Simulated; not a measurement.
Pulling on the B1–H2 bond in BH5OSi (SMILES BO[SiH3]) (multiplicity 1 held, fragments rigid). Energies count from the point at 1.194 Å.
Geometry at that point (charge 0, multiplicity 1):
```csv
atom,x (Å),y (Å),z (Å)
B,-0.3553,0.1677,1.7461
H,-1.1220,0.7228,2.4744
H,0.5157,-0.5422,2.1656
O,-0.4893,0.3573,0.4177
Si,0.3307,-0.2012,-0.9148
H,0.8626,0.9682,-1.6432
H,-0.6298,-0.9343,-1.7642
H,1.4354,-1.0943,-0.4978
```

R- and RO- levels are restricted; in cc, def2 and unpolarised 6-31G sets they are followed outwards from rest. Active spaces are followed from a long bond inwards. Curves can end on different states.

Correlated levels freeze the cores.

Run with an electronic-structure code (Gaussian basis) for Hartree–Fock, density functionals and correlated methods. Values without a source in brackets are computed.

R-PBE/cc-pV(T+d)Z gives 5.430 eV for the energy at R = 3.822 Å.

Q: Predict the shift from PBE, with its sign, for: R-r2SCAN/cc-pV(T+d)Z, R-wB97X-V/cc-pV(T+d)Z, R-MP2/cc-pV(T+d)Z, R-CCSD(T)/cc-pV(T+d)Z, SC-NEVPT2 on CASSCF(2,2)/cc-pV(T+d)Z, FIC-MRCISD+Q on CASSCF(2,2)/cc-pV(T+d)Z.

A: R-r2SCAN/cc-pV(T+d)Z 0.354; R-wB97X-V/cc-pV(T+d)Z 1.328; R-MP2/cc-pV(T+d)Z 0.808; R-CCSD(T)/cc-pV(T+d)Z -1.210; SC-NEVPT2 on CASSCF(2,2)/cc-pV(T+d)Z -0.885; FIC-MRCISD+Q on CASSCF(2,2)/cc-pV(T+d)Z -0.741 eV. 3 of 6 lie above PBE; the widest gap is to R-wB97X-V/cc-pV(T+d)Z. With the bond stretched this far, restricted CCSD(T) breaks down and falls below both multireference values: that is a failure of the method, not the bond's true energy.

Doubts at one or more of the structures used: a restricted determinant that unrestricted orbitals would lower (R-PBE/cc-pV(T+d)Z, R-r2SCAN/cc-pV(T+d)Z, R-wB97X-V/cc-pV(T+d)Z, R-MP2/cc-pV(T+d)Z, R-CCSD(T)/cc-pV(T+d)Z); other coupled-cluster roots lie near (R-CCSD(T)/cc-pV(T+d)Z); T1 above 0.05 (R-CCSD(T)/cc-pV(T+d)Z).

The program is an electronic-structure code.
